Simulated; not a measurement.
C$_{3}$H$_{9}$AlS$_{3}$ (`C[S][Al]([S]C)[S]C`). The species carries charge 0 and has multiplicity 1.

```xyz
16

C     2.1707    0.8433   -2.0240
S     0.3468    0.8612   -1.9650
Al    0.0000    0.0008    0.0002
S     1.6840   -0.5887    1.2409
C     0.8128   -1.2206    2.7146
S    -2.0308   -0.2712    0.7244
C    -2.9835    0.3772   -0.6906
H     2.5576   -0.1714   -1.9457
H     2.4550    1.2570   -2.9907
H     2.5963    1.4614   -1.2353
H     1.5811   -1.5491    3.4135
H     0.2169   -0.4402    3.1848
H     0.1772   -2.0681    2.4633
H    -4.0361    0.2832   -0.4265
H    -2.7919   -0.2013   -1.5928
H    -2.7560    1.4265   -0.8710
```

Problem. What are the harmonic wavenumbers in cm⁻¹ at PBE0-D4/def2-TZVP (finite differences of forces, unscaled)? (Estimate.)

Solution. Computed: 45, 47, 47, 63, 79, 79, 83, 84, 141, 189, 213, 213, 357, 577, 577, 719, 720, 720, 969, 970, 970, 980, 983, 983, 1348, 1352, 1352, 1471, 1471, 1473, 1473, 1473, 1473, 3072, 3072, 3072, 3165, 3165, 3165, 3167, 3167, 3167.

Problem. Is this a minimum?

Solution. Yes, all 42 modes are real.

Problem. Give the ideal-gas thermochemistry at 298.15 K and 1 bar (rigid rotor, harmonic oscillator; point group C3h, symmetry number 3).

Solution. Zero-point energy 310.5 kJ/mol; H(298) − E = 346.8 kJ/mol; entropy 490.3 J/(mol·K), of which translation 172.8, rotation 118.6, vibration 198.9; G(298) − E = 200.6 kJ/mol. Modes under 100 cm⁻¹ are hindered rotations or soft bends, so the harmonic entropy is rough.

Wall times of runs on this molecule (16 atoms): PBE0-D4/def2-TZVP relaxation, 84 s; PBE0-D4/def2-TZVP vibrational analysis, 2.4 min. They ran on one NVIDIA H100 GPU, with 2 threads of AMD EPYC 7R13. The hosts and some GPUs were shared, and the program was a development build.
